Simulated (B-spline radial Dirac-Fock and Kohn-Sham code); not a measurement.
## Ionisation of each subshell: Sg⁶⁵⁺

System: Sg⁶⁵⁺, configuration [Kr] 4d5 (predicted ground configuration); nuclear rms radius 5.9666 fm (A = 269).

Model: Dirac-Fock ΔSCF + Breit + QED. Program: a radial finite-basis atomic code. Correlation energy is missing from these numbers. Energies are counted from the vacuum level.

All terms are in eV, carry their sign (relaxation lowers the binding energy) and add up to the binding energy; ⟨r⟩ is the mean radius of the orbital in the initial state.

```
subshell  −ε (Koopmans)  relaxation    Gaunt  retardation  self-energy  vacuum polarisation  binding energy  ⟨r⟩ (bohr)
       K       170029.1      -79.40  -889.86        87.18      -627.20               197.73        168717.5       0.011
      L1        37002.8      -31.98  -120.79        10.29      -114.65                35.95         36781.7       0.045
      L2        35988.9      -38.82  -197.42        15.74       -20.18                 7.25         35755.5       0.035
      L3        28003.3      -29.53  -114.38        29.34       -10.65                -0.94         27877.1       0.048
      M1        12612.8       -8.66   -27.89         2.68       -27.43                 8.82         12560.3       0.116
      M2        12153.3      -10.04   -43.46         2.86        -5.66                 2.00         12099.0       0.108
      M3        10180.4       -7.30   -25.22         6.68        -3.24                -0.30         10151.0       0.129
      M4         9494.5       -9.80   -19.06         1.89         1.36                -0.34          9468.5       0.110
      M5         9134.2       -8.82   -13.86         2.08         0.51                -0.31          9113.8       0.116
      N1         5852.1       -1.41    -9.40         1.05        -9.00                 2.91          5836.3       0.236
      N2         5632.4       -1.62   -14.08         1.04        -1.83                 0.68          5616.6       0.231
      N3         4974.0       -1.16    -8.21         2.39        -1.10                -0.10          4965.9       0.262
    N4,5         4593.6       -1.28    -5.01         0.86         0.24                -0.11          4588.3       0.257
```

For the deepest level, K (1s), the Breit terms make up -0.476 % of the binding energy, QED -0.255 % and orbital relaxation -0.047 %.

Spin-orbit splittings: 2p 7878.4 eV, 3p 1948.0 eV, 3d 354.7 eV, 4p 650.8 eV.

Going to the tabulated ground configuration of the next ion removes an electron from N4,5 (4d), computed at 4588.3 eV. NIST lists 4540 ± 30 eV as the ionisation energy of this species (theoretical), -48.33 eV from the computed value. Where a p, d or f shell is open in either ion the computed value averages over both j values and all terms, while the table refers to the lowest levels; that difference holds spin-orbit splitting (largest in heavy or highly charged ions), term energies where several electrons share open shells, and correlation, and it can reach 10 % or more.
